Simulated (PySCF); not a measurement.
Input for PySCF:
```python
from pyscf import gto, scf, dft

mol = gto.M(
    atom='''
Cl   -0.000000   -0.000000   -0.073948
H     0.000000    0.000000    1.257119
''',
    basis='6-311g**',
    charge=1,
    spin=1,
    verbose=4,
)

mf = dft.UKS(mol)
mf.xc = 'camb3lyp'
mf.kernel()
```

### Question
What does this run give for the number of basis functions, Mulliken (on the basis functions themselves) charges in atom order, HOMO energy, <S^2>, nuclear repulsion energy?

### Answer

| Property | Value |
|---|---|
| number of basis functions | 32 |
| Mulliken (on the basis functions themselves) charges in atom order | Cl1 0.69, H2 0.31 |
| HOMO energy | -20.73 eV |
| <S^2> | 0.753 |
| nuclear repulsion energy | 6.7585 Eh |

These values belong to the state on which the SCF converged, which isn't shown to be the lowest.
